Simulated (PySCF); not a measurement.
## Substituent effects on heavy-element NMR

GIAO PBE0/pcSseg-1 with x2c-TZVPall-2c (s decontracted) on the heavy atoms, X2C, PBE0-D3(BJ)/def2-SVP geometries, gas phase, PySCF. M is the heaviest atom of each compound, L the lightest kind of atom bonded to it; the spin change is spin–orbit less spin-free X2C; one conformer each, equivalent atoms averaged; a dash stands where the basis or a missing run makes a value unusable.

Known, with spin–orbit coupling:
```csv
compound,M,"σ(M), ppm","δ(M), ppm (reference)",L,"σ(L), ppm","spin change at L, ppm","size of Vzz(M), au"
Cd(SMe)2,Cd,4164,-378 (CdMe2),–,–,–,4.18
```

**Question.** Fill in the table for: CdMe2; Cd(SiH3)2.

**Answer.** 
```csv
compound,M,"σ(M), ppm","δ(M), ppm (reference)",L,"σ(L), ppm","spin change at L, ppm","size of Vzz(M), au"
CdMe2,Cd,3787,0 (CdMe2),C,187.3,-7.9,6.18
Cd(SiH3)2,Cd,3709,78 (CdMe2),Si,480.1,-4.7,5.44
```

Cost: 6 timed runs behind this (inputs of 9 to 11 atoms) needed 21 s to 2.1 min of wall time each (median 50 s), on one thread of Arm Neoverse V1 or Intel Xeon Platinum 8488C. The hosts were shared with other jobs, which can slow a run.
